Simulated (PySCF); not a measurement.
## Correlation energy of Ar(3+) (argon, charge +3)

[Ne] 3s2 3p3, high-spin 4S determinant. Computed with PySCF 2.14 in x2c-QZVPPall with one added diffuse shell each of s, p, d, f type (10s7p5d3f1g, 86 functions), with scalar relativity by spin-free X2C-1e. Frozen: [Ne]; 5 electrons correlated.

```csv
level,correlation energy (mhartree)
CCSD,-129.78
(T),-3.80
CCSD(T),-133.58
```

Diagnostics: T1 = 0.0029, D1 = 0.0074, largest double amplitude 0.057.

Cost of the coupled-cluster step: about 12 core-seconds, for 5 correlated electrons.
